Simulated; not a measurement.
The same β-hydride elimination along the group O, S, Se.

Isolated molecules relaxed with PBE0-D4/def2-TZVP; ΔE leaves out vibrations. CCSD(T)/CBS is the MP2 limit (def2-TZVPP, def2-QZVPP) plus CCSD(T) − MP2 in def2-TZVPP, frozen cores. This one scheme is used for every species. For Se outer-core shells are correlated without core-valence functions, which leaves a few kJ/mol of doubt a bond. Scalar relativity is left out up to krypton. One conformer a species, not always the lowest.

Order these by ΔE at CCSD(T)/CBS, lowest first. (Estimate.)
A. `C[O][Al]([F])[F]` → `[F][AlH][F]` + `C=O`
B. `C[S][Al]([F])[F]` → `[F][AlH][F]` + `C=S`
C. `C[Se][Al]([F])[F]` → `[F][AlH][F]` + `C=[Se]`

A (+230.4 kJ/mol), B (+247.8 kJ/mol), C (+261.9 kJ/mol).

Largest T1 diagnostic: 0.016, for `C=S`.

Wall times of runs on species here: PBE0-D4/def2-TZVP vibrational analysis (7 runs), 4 s to 4.4 min each. They ran on 2 to 4 threads of Arm Neoverse V1 (where recorded). Some shared hosts; development build.
